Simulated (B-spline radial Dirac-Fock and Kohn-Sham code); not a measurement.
## Scattering functions of Ce³⁺

System: cerium as Ce³⁺, configuration 1s2 2s2 2p6 3s2 3p6 3d10 4s2 4p6 4d10 5s2 5p6 6p1 (not the ground configuration).

Method: Dirac-Fock orbitals of the configuration average with a finite nucleus. Computed with a radial finite-basis atomic code. f₀ is the Fourier transform of the spherical electron density, S the Waller-Hartree incoherent function, and s = sin θ/λ.

```tsv
s (Å⁻¹)	f₀	S
0	55.000	0.000
0.05	54.090	1.116
0.1	51.811	3.263
0.15	48.935	5.503
0.2	45.891	7.816
0.25	42.855	10.080
0.3	39.963	12.221
0.35	37.326	14.199
0.4	34.981	15.977
0.45	32.901	17.549
0.5	31.036	18.950
0.6	27.759	21.447
0.7	24.937	23.763
0.8	22.530	25.965
0.9	20.537	28.033
1	18.920	29.939
1.1	17.603	31.661
1.2	16.500	33.191
1.4	14.637	35.718
1.6	12.950	37.707
1.8	11.349	39.359
2	9.882	40.793
2.5	7.147	43.713
3	5.682	45.921
3.5	4.903	47.622
4	4.350	48.957
5	3.351	50.852
6	2.506	52.029
```

f₀ starts at the number of electrons, 55, and has fallen to half at s ≈ 0.61 Å⁻¹. The sum of ⟨r²⟩ over the electrons is 51.94 bohr².
